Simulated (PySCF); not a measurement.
Here is a job for PySCF.
```python
from pyscf import gto, scf, dft

mol = gto.Mole()
mol.atom = '''
    C    -0.58595132    0.05091825   -0.00330307
    F     0.63592722   -0.05526108    0.00358479
    H    -1.18862385   -0.87973611   -0.00226358
    H    -1.01901322    1.07157633   -0.01018111
'''
mol.basis = 'def2-tzvp'
mol.charge = 1
mol.verbose = 4
mol.build()

mf = dft.RKS(mol)
mf.xc = 'tpss'
mf = mf.density_fit(auxbasis='def2-universal-jkfit')
mf.kernel()
```

**Question.** Predict the number of basis functions from DF-TPSS/def2-TZVP run with PySCF.

**Answer.** 74

**Question.** Estimate the Mulliken (on the basis functions themselves) charges in atom order that DF-TPSS/def2-TZVP returns for this input.

**Answer.** C1 0.31, F2 0.15, H3 0.27, H4 0.27

**Question.** What is the computed HOMO-LUMO gap (DF-TPSS/def2-TZVP)?

**Answer.** 5.27 eV

**Question.** What is the computed total energy (DF-TPSS/def2-TZVP)?

**Answer.** -138.8180 Eh

**Question.** What is the computed HOMO energy (DF-TPSS/def2-TZVP)?

**Answer.** -18.16 eV
